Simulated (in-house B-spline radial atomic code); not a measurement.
**Bk V (Bk4+): [Ne] 3s1 3p6 3d10 4s2 4p6 4d10 4f14 5s2 5p6 5d10 5f8 6s2 6p6 (with a hole in an inner shell)**

Method: Dirac-Hartree-Fock, average of configuration, Fermi nucleus of rms radius 5.81532 fm. Calculated with a B-spline radial code for spherical atoms.

Screening seen three ways: the hydrogenic charge with the same mean radius, Z_r = [3n² - l(l+1)]/(2<r>), the one with the same energy, Z_e = n√(-2ε), and Slater's rules. Values are occupation-weighted means over j. An effective charge above Z reflects the relativistic contraction of the inner shells.

```json
{"shell": "1s", "electrons": "2", "ε (eV)": "-132760", "<r> (bohr)": "0.0126", "Z_r": "119.03", "Z_e": "98.78", "Slater": "96.70"}
{"shell": "2s", "electrons": "2", "ε (eV)": "-25626", "<r> (bohr)": "0.05202", "Z_r": "115.35", "Z_e": "86.80", "Slater": "92.85"}
{"shell": "2p", "electrons": "6", "ε (eV)": "-21412", "<r> (bohr)": "0.04906", "Z_r": "101.92", "Z_e": "79.34", "Slater": "92.85"}
{"shell": "3s", "electrons": "1", "ε (eV)": "-6760", "<r> (bohr)": "0.1357", "Z_r": "99.50", "Z_e": "66.87", "Slater": "86.10"}
{"shell": "3p", "electrons": "6", "ε (eV)": "-5548.1", "<r> (bohr)": "0.1397", "Z_r": "89.49", "Z_e": "60.58", "Slater": "86.10"}
{"shell": "3d", "electrons": "10", "ε (eV)": "-4402.1", "<r> (bohr)": "0.129", "Z_r": "81.39", "Z_e": "53.96", "Slater": "76.85"}
{"shell": "4s", "electrons": "2", "ε (eV)": "-1867.1", "<r> (bohr)": "0.2915", "Z_r": "82.33", "Z_e": "46.86", "Slater": "70.10"}
{"shell": "4p", "electrons": "6", "ε (eV)": "-1466.5", "<r> (bohr)": "0.3129", "Z_r": "73.50", "Z_e": "41.53", "Slater": "70.10"}
{"shell": "4d", "electrons": "10", "ε (eV)": "-1028.4", "<r> (bohr)": "0.3253", "Z_r": "64.56", "Z_e": "34.78", "Slater": "58.85"}
{"shell": "4f", "electrons": "14", "ε (eV)": "-607.03", "<r> (bohr)": "0.3153", "Z_r": "57.09", "Z_e": "26.72", "Slater": "47.45"}
{"shell": "5s", "electrons": "2", "ε (eV)": "-477.94", "<r> (bohr)": "0.5994", "Z_r": "62.56", "Z_e": "29.63", "Slater": "40.35"}
{"shell": "5p", "electrons": "6", "ε (eV)": "-345.28", "<r> (bohr)": "0.6683", "Z_r": "54.62", "Z_e": "25.19", "Slater": "40.35"}
{"shell": "5d", "electrons": "10", "ε (eV)": "-191.94", "<r> (bohr)": "0.7763", "Z_r": "44.44", "Z_e": "18.78", "Slater": "26.85"}
{"shell": "6s", "electrons": "2", "ε (eV)": "-109.7", "<r> (bohr)": "1.305", "Z_r": "41.38", "Z_e": "17.04", "Slater": "13.45"}
{"shell": "6p", "electrons": "6", "ε (eV)": "-72.845", "<r> (bohr)": "1.554", "Z_r": "34.10", "Z_e": "13.88", "Slater": "13.45"}
{"shell": "5f", "electrons": "8", "ε (eV)": "-57.831", "<r> (bohr)": "1.063", "Z_r": "29.64", "Z_e": "10.31", "Slater": "17.55"}
```

The least bound orbital is 5f7/2 at -57.04 eV, while the most diffuse is 6p3/2 (<r> = 1.622 bohr against 1.073 bohr): energy order and size order differ. The part-filled 3s shell lies below the filled 6p shell in orbital energy.

Spin-orbit splittings of the orbital energies (j = l + 1/2 above j = l - 1/2 when positive): 2p 5009 eV, 3p 1188 eV, 3d 232.6 eV, 4p 325.6 eV, 4d 59.51 eV, 4f 16.45 eV, 5p 82.34 eV, 5d 12.82 eV, 6p 15.49 eV, 5f 1.84 eV.

For the 1s electron the small component carries 14.4 % of the norm, the zero-frequency Breit interaction raises the level by 612.6 eV, self-energy by 435.9 eV, and vacuum polarisation lowers it by 117.9 eV.

Run time: the run behind this took 2.8 s (wall time) on one thread (processor not recorded).
